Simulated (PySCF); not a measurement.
Cards and structures have been mixed up. Pair them.

Structures:
1. `Cl[Se-2](Cl)(Cl)(Cl)(Cl)Cl`
2. `O[SiH2]N[SiH3]`
3. `CS[SiH2][AsH2]`
4. `N(=C)[SiH3]`
5. `C#Cc1oc2ccccc2p1`

Card P (geometry PBE0-D3(BJ)/def2-SVP):
* Rotational constants A, B, C: 0.604, 0.603, 0.603 GHz
* HOMO energy (PBE0/pcSseg-1): 0.47 eV
* Isotropic shieldings of nuclei other than C and H, by class (GIAO PBE0/pcSseg-1): 539 (6 Cl), 673 (1 Se) ppm
* Point group: Oh

Card Q (geometry PBE0-D3(BJ)/def2-SVP):
* Rotational constants A, B, C: 2.685, 0.676, 0.540 GHz
* Static isotropic polarisability (PBE0/def2-SVPD): 140.9 au
* HOMO energy (PBE0/def2-SVPD): -6.50 eV
* Strongest line among the 10 lowest singlet transitions (TDDFT PBE0/def2-SVPD): S1 at 4.05 eV (306 nm, f = 0.308)
* Lowest triplet excitation (Tamm–Dancoff) (TDA PBE0/def2-SVPD): 2.35 eV
* 13C chemical shifts (computed TMS as zero) by class (GIAO PBE0/pcSseg-1): 182.8 (1 C), 162.2 (1 C), 144.8 (1 C), 135.1 (1 C), 133.6 (1 C), 128.5 (1 C), 118.9 (1 C), 100.5 (1 C), 80.6 (1 C) ppm
* Point group: Cs

Card R (geometry PBE0-D3(BJ)/def2-SVP):
* Rotational constants A, B, C: 8.821, 0.958, 0.885 GHz
* Static isotropic polarisability (PBE0/def2-SVPD): 98.2 au
* Lowest triplet excitation (Tamm–Dancoff) (TDA PBE0/def2-SVPD): 5.04 eV
* 13C chemical shifts (computed TMS as zero) by class (GIAO PBE0/pcSseg-1): 17.2 (1 C) ppm
* Isotropic shieldings of nuclei other than C and H, by class (GIAO PBE0/pcSseg-1): 369 (1 Si), 703 (1 S), 1955 (1 As) ppm
* Strongest line among the 10 lowest singlet transitions (TDDFT PBE0/def2-SVPD): S7 at 6.63 eV (187 nm, f = 0.142)

Card S (geometry PBE0-D3(BJ)/def2-SVP):
* Rotational constants A, B, C: 41.596, 5.754, 5.375 GHz
* Static isotropic polarisability (PBE0/def2-SVPD): 49.4 au
* HOMO energy (PBE0/def2-SVPD): -7.24 eV
* 13C chemical shifts (computed TMS as zero) by class (GIAO PBE0/pcSseg-1): 177.2 (1 C) ppm
* Lowest triplet excitation (Tamm–Dancoff) (TDA PBE0/def2-SVPD): 3.44 eV
* Vertical ionisation energy (ΔSCF PBE0/def2-SVPD): 9.45 eV
* Strongest line among the 10 lowest singlet transitions (TDDFT PBE0/def2-SVPD): S6 at 7.37 eV (168 nm, f = 0.226)

Card T (geometry PBE0-D3(BJ)/def2-SVP):
- Rotational constants A, B, C: 12.672, 1.907, 1.832 GHz
- Static isotropic polarisability (CAM-B3LYP/def2-SVPD): 65.4 au
- Lowest triplet excitation (Tamm–Dancoff) (TDA CAM-B3LYP/def2-SVPD): 6.20 eV
- Core binding energies (ΔSCF SCAN, pcX-2 on the ionised atom, pcseg-1 elsewhere, spin-free X2C, 2p3/2 from a spin–orbit splitting computed afterwards within the 2p shell): Si2p3/2 107.2, Si2p3/2 107.5, N1s 404.4, O1s 538.5, Si1s 1847.1, Si1s 1847.5 eV
- Dipole moment (CAM-B3LYP/def2-SVPD): 1.21 D
- Strongest line among the 10 lowest singlet transitions (TDDFT CAM-B3LYP/def2-SVPD): S7 at 8.25 eV (150 nm, f = 0.061)
- Lowest singlet excitation (TDDFT CAM-B3LYP/def2-SVPD): 6.55 eV (189 nm, f = 0.011)

Species are written as SMILES; each is one conformer at its optimised geometry, gas phase, non-relativistic unless stated. Electronic properties by PySCF. NMR classes are plain means over equivalent atoms (diastereotopic ones count apart unless rotation or inversion swaps them), as if these changed places fast.

Q: Which card belongs to which structure?

A: P = 1, Q = 5, R = 3, S = 4, T = 2. What ties each card to its structure:
- 1 (card P), [SeCl6]2-, monoisotopic mass 289.7 u, 7 heavy atoms: point group Oh; a HOMO at 0.47 eV for the only species of charge -2; a spherical top (constants that symmetry makes equal differ by optimisation noise) with C = 0.603 GHz.
- 2 (card T), H7NOSi2, monoisotopic mass 93.0 u, 4 heavy atoms: core lines of N, O and Si; an asymmetric top with C = 1.832 GHz; polarisability 65.4 au for 50 electrons; dipole 1.21 D.
- 3 (card R), CH7AsSSi, monoisotopic mass 153.9 u, 4 heavy atoms: 1 C in 1 class; an asymmetric top with C = 0.885 GHz; polarisability 98.2 au for 76 electrons.
- 4 (card S), CH5NSi, monoisotopic mass 59.0 u, 3 heavy atoms: 1 C in 1 class; an asymmetric top with C = 5.375 GHz, the highest such constant on the cards; polarisability 49.4 au for 32 electrons.
- 5 (card Q), C9H5OP, monoisotopic mass 160.0 u, 11 heavy atoms: 9 C in 9 classes; the least shielded carbon (182.8 ppm) is a substituted aromatic carbon; an asymmetric top with C = 0.540 GHz, the lowest such constant on the cards; polarisability 140.9 au for 82 electrons.

Timing: 14 timed runs behind this (inputs of 7 to 16 atoms) needed 3 s to 7.1 min of wall time each (median 30 s), on one thread of various AMD EPYC, Arm Neoverse and Intel Xeon processors (where recorded). For example: PBE0/pcSseg-1 NMR shielding (4 runs, 7 to 16 atoms), 3 s to 2.3 min each; TDDFT CAM-B3LYP/def2-SVPD (11 atoms), 27 s; TDDFT PBE0/def2-SVPD (3 runs, 8 to 16 atoms), 6.3 s to 2.9 min each; PBE0-D3(BJ)/def2-SVP geometry optimisation (5 runs, 7 to 16 atoms), 8.1 s to 7.1 min each. The times give a sense of scale, and aren't a controlled comparison. Some hosts were shared with other jobs.
